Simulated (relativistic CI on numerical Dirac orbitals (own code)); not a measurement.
**Sensitivity of the levels of Bh LXXIII to α and to the nuclear radius**

These numbers are calculated, not measured: Dirac-Coulomb-Breit CI, orbitals from a KLI potential per configuration, derivatives by finite differences, unscaled Slater integrals, QED left out (own radial code, finite nucleus).

CI space (outside the closed core [Ar] 3d10): 4s2.4p5, 4s2.4p4.4d, 4s.4p6, 4s2.4p4.4f, 4s.4p5.4d, 4s.4p5.4f. Double excitations out of closed p, d and f shells are left out; levels of such configurations are missing from the list, as are those of other unlisted configurations, and high levels can miss mixing partners.

With x = (α/α₀)² − 1 an excitation energy changes as ω = ω₀ + qx; K = 2q/ω₀ is the relative enhancement. Terms are leading LS components, so labels can repeat. The field-shift factor is F = δν/δ⟨r²⟩ for the transition from the lowest level.

Lowest level 4s2.4p5 2P°_3/2.

```
             Level  ω₀ (cm⁻¹)   q (cm⁻¹)  F (GHz/fm²)
 4s2.4p4.4d 2D_3/2    2219407     205600          292
 4s2.4p4.4d 4D_5/2    2269312     215600          292
 4s2.4p4.4d 4P_1/2    2275182     215400          256
 4s2.4p4.4d 2F_7/2    2282880     203700          285
 4s2.4p4.4d 2D_3/2    2409684     215700          297
 4s2.4p4.4d 2F_7/2    3296580  1.331e+06          503
 4s2.4p4.4d 4F_9/2    3306805  1.329e+06          499
 4s2.4p4.4d 2P_1/2    3382837  1.351e+06          376
 4s2.4p4.4d 2D_5/2    3495191  1.337e+06          523
 4s2.4p4.4d 2P_3/2    3581590  1.353e+06          506
 4s2.4p4.4d 2D_5/2    3628703  1.358e+06          483
   4s2.4p5 2P°_1/2    5733590  8.651e+06       -11900
4s2.4p4.4f 2F°_5/2    5917633  1.368e+06          696
```

At this charge energies of transitions that change n are usually good to better than 1 %, and those within a shell (Δn = 0) to a few per cent.

Problem. Which transition from the lowest level has the largest |K|?

Solution. 4s2.4p5 2P°_1/2 at 5733590 cm⁻¹, K = 3.02.
